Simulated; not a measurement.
`C[SiH2]C(F)BF` + `[OH][InH2]` → `FB[O][InH2]` + `C[SiH2]CF`  (ligand exchange at a B–C bond)

Gas-phase electronic energies from the program, PBE0-D4/def2-TZVP geometries. CCSD(T)/CBS is the MP2 limit (def2-TZVPP, def2-QZVPP) plus CCSD(T) − MP2 in def2-TZVPP, frozen cores. DFT in def2-TZVPP. B3LYP here is the variant with VWN-RPA as its local correlation; programs differ in this. def2 core potentials past Kr. For In outer-core shells are correlated without core-valence functions, which leaves a few kJ/mol of doubt a bond. One conformer a species, not always the lowest.

`C[SiH2]C(F)BF`:

Z-matrix (Å, degrees):
```
C
Si 1 1.866
H 1 1.092 2 111.1
H 1 1.093 2 110.2 3 119.6
H 1 1.092 2 111.2 3 -120.5
C 2 1.919 1 110.3 3 60.6
H 2 1.488 1 111.0 3 -179.1
H 2 1.486 1 111.8 3 -57.5
B 6 1.552 2 111.7 1 68.4
F 6 1.399 2 108.1 1 -168.0
H 6 1.100 2 105.8 1 -52.2
F 9 1.328 6 118.2 2 -66.5
H 9 1.197 6 123.6 2 111.0
```

`[OH][InH2]`:

Cartesian coordinates in Å:
```
O 1.261 0.119 0.590
In -0.583 0.170 -0.160
H 1.734 -0.691 0.386
H -1.037 -1.226 -1.047
H -1.375 1.628 0.232
```

`FB[O][InH2]`:

```xyz
7

F     0.425    0.676    1.313
B     0.295   -0.695    1.154
O    -0.077   -1.116   -0.030
In   -0.329    0.539   -1.240
H     0.536   -1.358    2.118
H     1.097    0.884   -2.102
H    -1.947    1.069   -1.214
```

`C[SiH2]CF`:

```xyz
11

C    -0.615    0.771   -1.237
Si   -0.211   -0.710   -0.176
C     0.823   -0.191    1.326
F     0.146    0.783    2.060
H    -1.250    0.488   -2.080
H     0.294    1.228   -1.634
H    -1.145    1.522   -0.648
H    -1.455   -1.371    0.304
H     0.599   -1.712   -0.926
H     1.788    0.229    1.020
H     1.026   -1.037    1.990
```

```csv
level,ΔE (kcal/mol)
ωB97X-V,-38.5
B2PLYP,-39.5
B3LYP,-39.0
SCS-MP2/def2-TZVPP,-40.3
CCSD/def2-TZVPP,-39.9
HF/def2-QZVPP,-42.4
HF/CBS(def2),-42.5
CCSD/CBS(def2),-39.4
```

(1) What does CCSD(T)/CBS give? (Estimate.)

Largest T1 diagnostic among the species: 0.017.

Results:

(1) The program gave: -39.2 kcal/mol. The listed levels differ from it by 0.7, -0.3, 0.2, -1.1, -0.7, -3.2, -3.3, -0.2 kcal/mol.

In def2-TZVPP, CCSD(T) changes the Hartree–Fock value by +2.5 kcal/mol (the triples alone add +0.3 kcal/mol) and MP2 changes it by +2.4 kcal/mol. From PBE to PBE0 (25 % exact exchange), in def2-TZVPP and without D4, ΔE moves by −1.3 kcal/mol.

CCSD(T)/CBS has its own doubt, a few kJ/mol and more with outer-core shells, so smaller differences from it don't rank the levels.

Wall times of runs on species here (5 to 13 atoms): PBE0-D4/def2-TZVPP single point (4 runs), 0.96 to 6.5 s each on 2 threads, plus one NVIDIA H100 GPU for one of the runs; wB97X-V/def2-TZVPP single point (4 runs), 2.6 to 15 s each on 2 threads, plus one NVIDIA H100 GPU for one of the runs; PBE0-D4/def2-TZVP relaxation (4 runs), 7.5 to 68 s each on 2 threads, plus one NVIDIA H100 GPU for one of the runs; PBE0-D4/def2-TZVP vibrational analysis (3 runs), 24 s to 3.1 min each on 2 threads. They ran on various AMD EPYC and Arm Neoverse processors. The hosts and some GPUs were shared, so the times are rough. The program was a development build.
